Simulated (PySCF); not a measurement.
**Relativistic effects on the NMR shieldings of Au(SPMe3)(OH) (SMILES C[P+](C)(C)[S-]->[Au][OH])**

Geometry (Å), atoms numbered from 1 in this order:
```xyz
17

Au    0.757   -1.742   -2.051
S     0.621   -1.999    0.268
P     0.015   -0.116    0.626
C    -1.585    0.281   -0.125
C    -0.180    0.120    2.412
C     1.183    1.146    0.059
H    -1.906    1.296    0.152
H    -2.323   -0.459    0.216
H    -1.481    0.194   -1.216
H    -0.530    1.139    2.636
H    -0.905   -0.614    2.791
H     0.788   -0.056    2.902
H     1.292    1.045   -1.031
H     2.158    0.956    0.528
H     0.826    2.153    0.320
O     1.005   -1.483   -3.991
H     0.237   -1.862   -4.436
```

Calculated values (PySCF 2.14.0): GIAO shieldings, PBE0/pcSseg-1 (x2c-TZVPall-2c with s functions decontracted on Au), isolated molecule, finite nuclei, PBE0-D3(BJ)/def2-SVP geometry.

Equivalent atoms are averaged.

Isotropic shieldings, scalar-relativistic X2C:
```csv
atoms,σ (ppm)
Au1,6568
O16,316.9
C4/C5/C6,159.9
H7/H8/H9/H10/H11/H12/H13/H14/H15,29.49
H17,30.41
```

Question: What does spin–orbit coupling add to each value?

Answer: 
```json
{"atoms": "Au1", "place against the nearest atom past Zn": "itself", "spin change": "+5024", "σ, full (ppm)": "11591"}
{"atoms": "O16", "place against the nearest atom past Zn": "bonded", "spin change": "-10.4", "σ, full (ppm)": "306.5"}
{"atoms": "C4/C5/C6", "place against the nearest atom past Zn": "3 bonds away", "spin change": "+2.6", "σ, full (ppm)": "162.6"}
{"atoms": "H7/H8/H9/H10/H11/H12/H13/H14/H15", "place against the nearest atom past Zn": "4 bonds away", "spin change": "+0.03", "σ, full (ppm)": "29.53"}
{"atoms": "H17", "place against the nearest atom past Zn": "2 bonds away", "spin change": "+0.34", "σ, full (ppm)": "30.74"}
```

Spin change: spin–orbit X2C less spin-free X2C; at a heavy nucleus it also holds the spin-dependent field terms, which shield all compounds of the element alike (a few ppm at F already). Among H and C the largest spin change is at C4/C5/C6 (3 bonds away): shielded by 2.6 ppm, so its chemical shift falls against a spin-free estimate.

Question: How much does spin–orbit coupling lower the total energy, and what happens to the HOMO–LUMO gap?

Answer: With screened-nuclear spin–orbit coupling the energy falls by 512.4 eV, nearly all of it in the cores of the heavy atoms; the gap goes from 5.90 to 5.82 eV.

Timing: of two timed runs behind this (inputs of 17 atoms), the shorter took 2.8 min of wall time and the longer 11 min, on one thread of Arm Neoverse V2. The hosts were shared, so the times are rough.
